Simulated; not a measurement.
Consider the cleavage of the B–B bond: `BBC(C)=O` + `[SiH3][GaH][SH]` → `B[S][GaH][SiH3]` + `BC(C)=O`.

Calculated with an electronic-structure code (gas phase, PBE0-D4/def2-TZVP geometries, no zero-point term in ΔE). CCSD(T)/CBS adds triple-zeta CCSD(T) − MP2 to the extrapolated MP2 energy (def2 sets, frozen cores). DFT in def2-TZVPP. For Ga outer-core shells are correlated without core-valence functions, which leaves a few kJ/mol of doubt a bond. Scalar relativity is left out up to krypton. Each species was taken in one conformer, which may not be the lowest. Close contacts that the SMILES don't draw, and that count in the energies: O···B 1.75 Å in `BC(C)=O`.

`BBC(C)=O`:

Z-matrix (Å, degrees):
```
C
C 1 1.492
H 1 1.094 2 109.6
H 1 1.091 2 110.7 3 121.7
H 1 1.094 2 109.4 3 -116.8
B 2 1.569 1 128.7 3 56.7
O 2 1.218 1 123.5 3 -122.9
B 6 1.634 2 123.8 1 91.9
H 6 1.201 2 114.4 1 -93.3
H 8 1.197 6 123.1 2 76.8
H 8 1.201 6 120.1 2 -103.3
```

`[SiH3][GaH][SH]`:

```xyz
8

Si   -0.316   -0.599   -1.133
Ga    0.954    0.514    0.578
S    -0.069    1.094    2.443
H    -1.735   -0.768   -0.716
H     0.255   -1.945   -1.414
H    -0.288    0.185   -2.399
H     2.470    0.903    0.559
H    -1.270    0.615    2.082
```

`B[S][GaH][SiH3]`:

Cartesian coordinates in Å:
```
B -0.359 0.128 -2.148
S 0.846 -1.146 -1.845
Ga 1.031 -1.072 0.383
Si -0.302 0.522 1.602
H -0.672 0.330 -3.282
H -0.842 0.764 -1.258
H 2.059 -2.117 0.944
H -1.750 0.271 1.373
H -0.031 0.410 3.062
H 0.018 1.908 1.169
```

`BC(C)=O`:

```xyz
9

B    -0.229   -1.554   -0.140
C     0.178   -0.093   -0.008
C    -0.032    1.354    0.122
O     1.278   -0.664   -0.057
H    -0.424   -2.184    0.854
H    -0.419   -1.996   -1.233
H    -0.637    1.541    1.014
H     0.912    1.898    0.177
H    -0.626    1.698   -0.730
```

```
  level  ΔE (kJ/mol)
BLYP-D4        -71.5
  BHLYP        -72.7
```

Problem. What does CCSD(T)/CBS give? (Estimate.)

Solution. The program gave: -87.0 kJ/mol. The listed levels differ from it by 15.5, 14.3 kJ/mol.

Largest T1 diagnostic among the species: 0.019.

In def2-TZVPP, CCSD(T) changes the Hartree–Fock value by −30.1 kJ/mol (the triples alone add −6.3 kJ/mol) and MP2 changes it by −44.1 kJ/mol. The D4 term adds −4.3 kJ/mol with B3LYP and −2.1 kJ/mol with PBE0; it sums over pairs of atoms, weighted by their polarisabilities, and B3LYP, whose exchange is more repulsive, gets the larger term. At CCSD(T), def2-SVP lies −8.6 kJ/mol from the extrapolated value and def2-TZVPP −3.3 kJ/mol.

B3LYP here is the variant with VWN-RPA as its local correlation; programs differ in this.

CCSD(T)/CBS has its own doubt, a few kJ/mol and more with outer-core shells, so smaller differences from it don't rank the levels.

Wall-clock times of runs on species here (8 to 11 atoms): BLYP-D4/def2-TZVPP single point (4 runs), 1.6 to 4 s each on 2 threads; PBE0-D4/def2-TZVPP single point (4 runs), 2 to 6 s each on 2 threads; CCSD(T)/def2-SVP single point (4 runs), 1.9 to 8.5 s each on 2 threads; PBE0-D4/def2-TZVP relaxation (4 runs), 23 to 70 s each on 2 threads, plus one NVIDIA H100 GPU for one of the runs; CCSD(T)/def2-TZVPP single point (4 runs), 13 s to 13 min each on 2 threads, plus one NVIDIA H100 GPU for one of the runs; PBE0-D4/def2-TZVP vibrational analysis (4 runs), 69 s to 3.7 min each on 2 threads, plus one NVIDIA H100 GPU for one of the runs. They ran on various AMD EPYC, Arm Neoverse and Intel Xeon processors. The hosts and some GPUs were shared, so the times are rough. The program was a development build.
